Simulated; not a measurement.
Reaction (atomization): `C/N=[C]1/[SiH2][GaH]1` → 2 C• + Ga• + 6 H• + N• + Si•

Calculated with an electronic-structure code (gas phase, PBE0-D4/def2-TZVP geometries, no zero-point term in ΔE). CCSD(T)/CBS is the MP2 limit (def2-TZVPP, def2-QZVPP) plus CCSD(T) − MP2 in def2-TZVPP, frozen cores. This one scheme is used for every species, atoms too. For atomizations the MP2-based limit and the directly extrapolated one differ by several kJ/mol either way, and by 10 to 25 for some Ge, Se and Sn compounds, so smaller differences from it don't rank the levels. DFT in def2-TZVPP. No spin–orbit coupling; open shells (•) take unrestricted orbitals. Spin–orbit coupling would lower the free atoms: a little for C, Si; clearly for Ga. Bonds to Ga are less sure, by a few kJ/mol each and by 10 to 20 or more in all where they break to atoms, as the def2 sets lack core-valence functions. Scalar relativity is left out up to krypton.

`C/N=[C]1/[SiH2][GaH]1`:

Cartesian coordinates in Å:
```
C 0.577 1.254 1.506
N 1.034 0.417 0.428
C 0.236 -0.046 -0.416
Si 0.154 -1.250 -1.862
Ga -1.615 -0.935 -0.327
H 1.075 2.225 1.434
H 0.878 0.813 2.460
H -0.514 1.397 1.492
H 1.235 -2.163 -2.357
H -0.265 -0.333 -2.963
H -2.795 -1.379 0.606
```

Task: What is ΔE at CCSD(T)/CBS? (An estimate is asked.)

Result: the program gave: +37.59 eV.

Task: What do these levels give: LDA (SPW92), B2PLYP, MP2/def2-TZVPP, CCSD(T)/def2-TZVPP, HF/def2-QZVPP, CCSD/CBS(def2)? (An estimate is asked.)

Result: The calculation gave: LDA (SPW92) 43.78, B2PLYP 37.18, MP2/def2-TZVPP 37.05, CCSD(T)/def2-TZVPP 36.57, HF/def2-QZVPP 25.65, CCSD/CBS(def2) 36.77 eV.

Largest T1 diagnostic among the species: 0.018.

From r2SCAN to r2SCAN0 (25 % exact exchange), in def2-TZVPP and without D4, ΔE moves by −0.83 eV: exact exchange takes away binding that semilocal exchange gives to molecules. At CCSD(T), def2-SVP lies −2.32 eV from the extrapolated value and def2-TZVPP −1.02 eV: correlation converges slowly with the basis, and small sets miss more of it in the bonded molecule than in its fragments. Leaving LDA and LC-ωPBE aside and taking each functional with its dispersion term where it has one, the values, not all of them listed here, spread over 2.49 eV, from BHLYP-D4 to PBE-D4. LDA lies +5.25 eV from PBE without D4, its usual overbinding.

Wall-clock times of runs on species here (11 atoms): PBE-D4/def2-TZVPP single point, 2.7 s; PBE0-D4/def2-TZVPP single point, 3.6 s; BHLYP-D4/def2-TZVPP single point, 3.9 s; MP2/def2-QZVPP single point, 34 s; PBE0-D4/def2-TZVP relaxation, 71 s; PBE0-D4/def2-TZVP vibrational analysis, 3.5 min. They ran on 4 threads of AMD EPYC 7B13. The hosts were shared, and the program was a development build.
